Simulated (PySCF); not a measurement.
These 4 structures share the formula C7H9PS. Theory: PBE0-D3(BJ)/def2-SVP geometry optimisation, gas phase in PySCF. Energies are electronic, without zero-point or thermal terms, for one conformer each. No frequencies were run at this level. Point groups hold within 0.08 Å.

Question: Order them by energy at this level, lowest first, and give relative energies in kcal/mol.
A. `[CH3:1][CH2:2]/[CH:3]=[P:4]/[c:5]1[cH:6][cH:7][s:8][cH:9]1` with C1–C2–C3–P4 -1°, C3–P4–C5–C6 -146°
B. `[CH3:1][S:2][c:3]1[cH:4][cH:5][c:6]([CH3:7])[p:8][cH:9]1` with C1–S2–C3–C4 179°
C. `[CH:1]#[C:2][CH2:3][P:4]1(=[S:5])[CH2:6][CH:7]=[CH:8][CH2:9]1` with C2–C3–P4–S5 180°
D. `[CH3:1][S:2][c:3]1[cH:4][cH:5][c:6]([CH3:7])[cH:8][p:9]1` with C1–S2–C3–C4 180°

Answer: D (0.0), B (1.4), A (19.9), C (32.6).

As drawn, the lowest has an aromatic ring, which the highest lacks; the highest has a C≡C bond and a C=C bond outside aromatic rings, which the lowest lacks. Neighbours under 2.5 kcal/mol apart (CSc1ccc(C)cp1 and CSc1ccc(C)pc1) can change places with a better method, another conformer or zero-point energy.

| SMILES | E (Eh) | E rel (kcal/mol) | dipole (D) | point group | A, B, C (MHz) |
| --- | --- | --- | --- | --- | --- |
| CSc1ccc(C)cp1 | -1010.69857 | 0.0 | 0.89 | near Cs | 3009, 713.5, 581.0 |
| CSc1ccc(C)pc1 | -1010.69630 | 1.4 | 0.63 | near Cs | 2961, 678.4, 555.8 |
| CC/C=P/c1ccsc1 | -1010.66693 | 19.9 | 1.07 | C1 | 3969, 516.6, 468.3 |
| C#CCP1(=S)CC=CC1 | -1010.64659 | 32.6 | 4.17 | Cs | 1612, 1064, 795.5 |

Q: How do the relative energies change in single points at PBE0/pcSseg-1 (no added dispersion term) on the same geometries?

A: 
| SMILES | PBE0-D3(BJ)/def2-SVP (kcal/mol) | PBE0/pcSseg-1 (kcal/mol) | shift |
| --- | --- | --- | --- |
| CSc1ccc(C)cp1 | 0.0 | 0.0 | 0.0 |
| CSc1ccc(C)pc1 | 1.4 | 1.3 | -0.1 |
| CC/C=P/c1ccsc1 | 19.9 | 19.3 | -0.6 |
| C#CCP1(=S)CC=CC1 | 32.6 | 30.4 | -2.2 |

Each column counts from its own lowest isomer. The order is unchanged; the largest shift is 2.2 kcal/mol.

Q: As an exercise, what shares would exp(−E/RT) give at 2000 K from these electronic energies alone (no entropy, no degeneracies)?

A: RT = 3.974 kcal/mol: CSc1ccc(C)cp1 58.6 %, CSc1ccc(C)pc1 41.0 %, CC/C=P/c1ccsc1 0.4 %, C#CCP1(=S)CC=CC1 under 0.1 %.

Wall-clock times with 18 atoms in the input: PBE0/pcSseg-1 NMR shielding (4 runs), 29 to 70 s each; PBE0-D3(BJ)/def2-SVP geometry optimisation (4 runs), 64 s to 2.6 min each. They ran on one thread of various AMD EPYC, Arm Neoverse and Intel Xeon processors. Each time covers all that its run computed. The hosts were shared with other jobs, which can slow a run.
